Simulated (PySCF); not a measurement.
Isomers of C12H27P, mass 202.185 u with the commonest isotopes. Method: PBE0-D3(BJ)/def2-SVP geometry optimisation, gas phase in PySCF 2.14.0. One conformer each, none proved a minimum here; rigid rotors.

**Question.** Order these by rotational constant B, smallest first.
A. `CC(C)(C)P(C(C)(C)C)C(C)(C)C`
B. `[CH3:1][CH2:2][CH2:3][CH2:4][P:5]([CH2:6][CH:7]([CH3:8])[CH3:9])[C:10]([CH3:11])([CH3:12])[CH3:13]` with C1–C2–C3–C4 179°, C2–C3–C4–P5 -178°, C3–C4–P5–C6 156°, C4–P5–C6–C7 -85°, P5–C6–C7–C8 -68° (butyl(isobutyl)(tert-butyl)phosphan)
C. `[CH3:1][CH2:2][C@H:3]([CH3:4])[P:5]([C@@H:6]([CH3:7])[CH2:8][CH3:9])[C@@H:10]([CH3:11])[CH2:12][CH3:13]` with C1–C2–C3–C4 -72°, C2–C3–P5–C6 179°, C3–P5–C6–C7 55°, P5–C6–C8–C9 167°, C3–P5–C10–C11 -18°
D. `[CH3:1][CH2:2][CH2:3][CH2:4][P:5]([CH2:6][CH2:7][CH2:8][CH3:9])[CH2:10][CH2:11][CH2:12][CH3:13]` with C1–C2–C3–C4 179°, C2–C3–C4–P5 173°, C3–C4–P5–C6 71°, C4–P5–C6–C7 -96°, P5–C6–C7–C8 -179°

**Answer.** D (295.0 MHz), B (423.2 MHz), C (495.4 MHz), A (722.6 MHz).

**Question.** Order these by rotational constant A, largest first.
A. `[CH3:1][CH2:2][CH2:3][CH2:4][P:5]([CH2:6][CH2:7][CH2:8][CH3:9])[CH2:10][CH2:11][CH2:12][CH3:13]` with C1–C2–C3–C4 179°, C2–C3–C4–P5 173°, C3–C4–P5–C6 71°, C4–P5–C6–C7 -96°, P5–C6–C7–C8 -179° (Tri-n-butylphosphine)
B. `[CH3:1][CH2:2][CH2:3][CH2:4][P:5]([CH2:6][CH:7]([CH3:8])[CH3:9])[C:10]([CH3:11])([CH3:12])[CH3:13]` with C1–C2–C3–C4 179°, C2–C3–C4–P5 -178°, C3–C4–P5–C6 156°, C4–P5–C6–C7 -85°, P5–C6–C7–C8 -68° (butyl(isobutyl)(tert-butyl)phosphan)
C. `[CH3:1][CH:2]([CH3:3])[CH2:4][P:5]([CH2:6][CH:7]([CH3:8])[CH3:9])[CH2:10][CH:11]([CH3:12])[CH3:13]` with C1–C2–C4–P5 -171°, C2–C4–P5–C6 -176°, C4–P5–C6–C7 80°, P5–C6–C7–C8 -173°, C4–P5–C10–C11 -176°
D. `CC(C)(C)P(C(C)(C)C)C(C)(C)C`
E. `[CH3:1][CH2:2][C@H:3]([CH3:4])[P:5]([C@@H:6]([CH3:7])[CH2:8][CH3:9])[C@@H:10]([CH3:11])[CH2:12][CH3:13]` with C1–C2–C3–C4 -72°, C2–C3–P5–C6 179°, C3–P5–C6–C7 55°, P5–C6–C8–C9 167°, C3–P5–C10–C11 -18°

**Answer.** E (744.2 MHz), D (723.1 MHz), B (659.7 MHz), A (613.8 MHz), C (510.5 MHz).

**Question.** Order these by radius of gyration √(Σ m r²/M), smallest first.
A. `[CH3:1][CH2:2][CH2:3][CH2:4][P:5]([CH2:6][CH2:7][CH2:8][CH3:9])[CH2:10][CH2:11][CH2:12][CH3:13]` with C1–C2–C3–C4 179°, C2–C3–C4–P5 173°, C3–C4–P5–C6 71°, C4–P5–C6–C7 -96°, P5–C6–C7–C8 -179° (Tri-n-butylphosphine)
B. `[CH3:1][CH2:2][C@H:3]([CH3:4])[P:5]([C@@H:6]([CH3:7])[CH2:8][CH3:9])[C@@H:10]([CH3:11])[CH2:12][CH3:13]` with C1–C2–C3–C4 -72°, C2–C3–P5–C6 179°, C3–P5–C6–C7 55°, P5–C6–C8–C9 167°, C3–P5–C10–C11 -18°
C. `CC(C)(C)P(C(C)(C)C)C(C)(C)C`
D. `[CH3:1][CH:2]([CH3:3])[CH2:4][P:5]([CH2:6][CH:7]([CH3:8])[CH3:9])[CH2:10][CH:11]([CH3:12])[CH3:13]` with C1–C2–C4–P5 -171°, C2–C4–P5–C6 -176°, C4–P5–C6–C7 80°, P5–C6–C7–C8 -173°, C4–P5–C10–C11 -176°

**Answer.** C (2.460 Å), B (2.757 Å), D (3.003 Å), A (3.509 Å).

```csv
SMILES,point group,Ia (u·Å²),Ib (u·Å²),Ic (u·Å²),κ,μa (D),μb (D),μc (D)
CCCCP(CCCC)CCCC,C1,823.30,1713.34,2443.81,-0.57,0.09,0.12,1.21
CC(C)(C)P(C(C)(C)C)C(C)(C)C,C3,698.86,699.44,1049.46,1.00,0.00,0.00,1.12
CC[C@H](C)P([C@@H](C)CC)[C@@H](C)CC,C1,679.07,1020.09,1373.78,-0.32,0.00,0.42,1.11
CC(C)CP(CC(C)C)CC(C)C,near C3,989.94,1005.07,1651.06,0.92,0.01,0.02,1.11
CCCCP(CC(C)C)C(C)(C)C,C1,766.12,1194.15,1689.75,-0.31,0.08,0.23,1.14
```

Timing: 5 timed runs behind this (PBE0-D3(BJ)/def2-SVP geometry optimisation; inputs of 40 atoms) needed 6 to 14 min of wall time each (median 13 min), on one thread of Arm Neoverse V1 or Intel Xeon 6975P-C. The hosts were shared with other jobs.
